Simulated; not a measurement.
Reactions of `CB[SiH2][SiH2][AlH2]`.

Isolated molecules relaxed with PBE0-D4/def2-TZVP; ΔE leaves out vibrations. CBS: MP2 limit from def2 TZ/QZ plus the TZ coupled-cluster correction, frozen cores. This one scheme is used for every species. Functionals use def2-TZVPP. For Ga outer-core shells are correlated without core-valence functions, which leaves a few kJ/mol of doubt a bond. Scalar relativity is left out up to krypton. Each species was taken in one conformer, which may not be the lowest. Close contacts that the SMILES don't draw, and that count in the energies: H···Al 1.82 Å in `[AlH2][SiH2][O][AlH][SiH3]`.

```json
{"reaction": "`CB[SiH2][SiH2][AlH2]` + PH₃ → `CBP` + `[AlH2][SiH2][SiH3]`", "CCSD(T)/CBS(def2) (kJ/mol)": "-37"}
{"reaction": "`CB[SiH2][SiH2][AlH2]` + H–F → `F[SiH2][AlH2]` + `CB[SiH3]`", "CCSD(T)/CBS(def2) (kJ/mol)": "?"}
{"reaction": "`CB[SiH2][SiH2][AlH2]` + `[OH][AlH][SiH3]` → `[AlH2][SiH2][O][AlH][SiH3]` + `CB[SiH3]`", "CCSD(T)/CBS(def2) (kJ/mol)": "-122"}
{"reaction": "`CB[SiH2][SiH2][AlH2]` + `[GaH3]` → `[AlH2][SiH2][SiH2][GaH2]` + `BC`", "CCSD(T)/CBS(def2) (kJ/mol)": "-39"}
```

Question: Fill in the missing values. (Estimate.)

Answer: the program gave: `CB[SiH2][SiH2][AlH2]` + H–F → `F[SiH2][AlH2]` + `CB[SiH3]`: -87.3 kJ/mol.

Largest T1 diagnostic: 0.015, for `CBP`.

Wall-clock times of runs on species here (2 to 15 atoms): PBE0-D4/def2-TZVPP single point (12 runs), 0.15 to 7 s each; PBE0-D4/def2-TZVP vibrational analysis (12 runs), 1.2 s to 5.3 min each. They ran on 2 to 4 threads of various Arm Neoverse and Intel Xeon processors (where recorded). Some hosts were shared, so the times are rough. The program was a development build.
